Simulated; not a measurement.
`C[CH2][Mg][NH2]` + H₂ → `[NH2][MgH]` + ethane at 298.15 K and 1 bar (hydrogenolysis of a Mg–C bond).

Gas-phase electronic energies from the program, PBE0-D4/def2-TZVP geometries. CCSD(T)/CBS is the MP2 limit (def2-TZVPP, def2-QZVPP) plus CCSD(T) − MP2 in def2-TZVPP, frozen cores. This one scheme is used for every species. For Mg outer-core shells are correlated without core-valence functions, which leaves a few kJ/mol of doubt a bond. One conformer a species, not always the lowest.

```
          species  CCSD(T)/CBS energy (Eh)  H − E (kJ/mol)  S (J/(mol·K))
`C[CH2][Mg][NH2]`               -334.92798           252.0          359.0
               H₂                 -1.17544            35.1          130.4
     `[NH2][MgH]`               -256.40266            89.4          251.1
             `CC`                -79.71954           207.7          227.7
```

H − E and S are ideal-gas, rigid-rotor, harmonic terms from PBE0-D4/def2-TZVP, for one conformer and one mirror image of each species. The MP2-based limit puts H₂ 0.8 mEh under its directly extrapolated value; such offsets cancel only in part. 1 Eh = 2625.50 kJ/mol, R = 8.31446 J/(mol·K).

Q: By hand: ΔE, ΔH, ΔS and ΔG.

A: ΔE = (-256.40266) + (-79.71954) − (-334.92798) − (-1.17544) = -0.01878 Eh = -49.3 kJ/mol. Δ(H − E) = 89.4 + 207.7 − 252.0 − 35.1 = 10.0, so ΔH = -39.3 kJ/mol. ΔS = 251.1 + 227.7 − 359.0 − 130.4 = -10.6 J/(mol·K). ΔG = -39.3 − 298.15 × (-10.6)/1000 = -36.1 kJ/mol.

Q: By hand: the equilibrium constant, and the temperature at which ΔG would vanish if ΔH and ΔS stayed fixed.

A: log₁₀ K = −ΔG/(RT ln 10) = 6.3. ΔG = 0 at ΔH/ΔS = 3708 K, far beyond where these terms or the molecules hold.

The number of gas molecules stays the same, so ΔS is small and ΔH decides. A doubt of 5 kJ/mol in ΔE shifts log₁₀ K by 0.9 here. Other conformers and mirror images would add mixing entropy, several J/(mol·K) or more a flexible species. Modes under 60 cm⁻¹, often nearly free rotors, make the harmonic entropy too high. These are equilibria of isolated gas molecules and say nothing of rates. Largest T1 diagnostic: 0.009 (customary marks: 0.02 for closed shells, 0.045 for open ones).

Wall-clock times of runs on species here (2 to 11 atoms): PBE0-D4/def2-TZVPP single point (4 runs), 0.05 to 1.9 s each on 2 to 4 threads; PBE0-D4/def2-TZVP relaxation (4 runs), 0.15 to 12 s each on 2 to 4 threads; CCSD(T)/def2-TZVPP single point (4 runs), 0.1 s to 1.7 min each on 2 to 4 threads; MP2/def2-QZVPP single point, 15 s on 4 threads; PBE0-D4/def2-TZVP vibrational analysis (4 runs), 0.15 to 91 s each on 2 to 4 threads; CCSD(T)/def2-QZVPP single point (3 runs), 0.15 s to 4.8 min each on 2 threads. The processor was Arm Neoverse V2 (where recorded). Some hosts were shared, and the program was a development build.
